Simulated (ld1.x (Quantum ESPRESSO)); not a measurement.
# Configuration tests for Cr (Z = 24) (TM)

ld1.x (Quantum ESPRESSO) 7.5 input, shortened:

```
&input
   title='Cr', zed=24., rel=1, dft='PZ', iswitch=3,
   config='[Ar] 3d5 4s1 4p0'
 /
 &inputp
   pseudotype=2, tm=.true., lloc=2,
   nlcc=.true., new_core_ps=.true., rcore=0.70
 /
3
3S  1  0   2.00   0.00  1.15  1.15  0.0
3P  2  1   6.00   0.00  0.95  0.95  0.0
3D  3  2   5.00   0.00  1.05  1.05  0.0
 &test
   configts(1)='3s2 3p6 3d5 4s1 4p0'
 /
```

Occupied shells without a wave of their own: 4s. They enter only through the test configuration that unscreens the potential, and ld1.x also counts them in the model core charge.

Energies are relative to the spin-unpolarised reference configuration 3s2 3p6 3d5 4s1 4p0; without spin polarisation the order of configurations can differ from experiment. Spin-polarised rows fill each open shell by Hund’s rule, majority spin first.

ld1.x takes every shell without a wave as core, so the model core holds the 4s electrons as well and exchange and correlation see them twice. This cancels in the reference configuration, but the file is broken for other ones, and its errors say nothing about a proper core correction.

```tsv
valence configuration	charge	ΔE all-electron (eV)	error AE − PS (meV)
3s2 3p6 3d5 4s0 4p0	+1	7.140	-837
3s2 3p6 3d4 4s0 4p0	+2	23.483	-1596
3s2 3p6 3d3 4s0 4p0	+3	54.509	-2517
3s2 3p6 3d2 4s0 4p0	+4	103.138	-3495
3s2 3p6 3d5 4s0 4p1	0	3.204	-590
3s2 3p5 3d5 4s1 4p0	+1	51.469	+55
3s2 3p6 3d6 4s0 4p0	0	1.725	-404
3s2 3p6 3d5 4s1 4p0 (spin-polarised)	0	-4.916	-1.4
3s2 3p6 3d5 4s0 4p0 (spin-polarised)	+1	2.685	-757
```

Levels in the configuration 3s2 3p6 3d2 4s0 4p0:

```json
{"level": "3s", "all-electron (eV)": "-132.366", "pseudo (eV)": "-133.523"}
{"level": "3p", "all-electron (eV)": "-103.414", "pseudo (eV)": "-104.470"}
{"level": "3d", "all-electron (eV)": "-58.269", "pseudo (eV)": "-59.241"}
```

These tests converged, but a pseudo level misses the all-electron one widely, so the file describes the atom poorly there or has found another state: 3s2 3p6 3d4 4s0 4p0: empty 4s by 2.4 eV; 3s2 3p6 3d3 4s0 4p0: empty 4s by 4.5 eV (a node warning on the way); 3s2 3p6 3d2 4s0 4p0: empty 4s by 9.3 eV.

The potential misses its own reference levels by up to 0.5 eV.

Time and hardware: the calculation behind this took 1.4 s on one thread (processor not recorded).
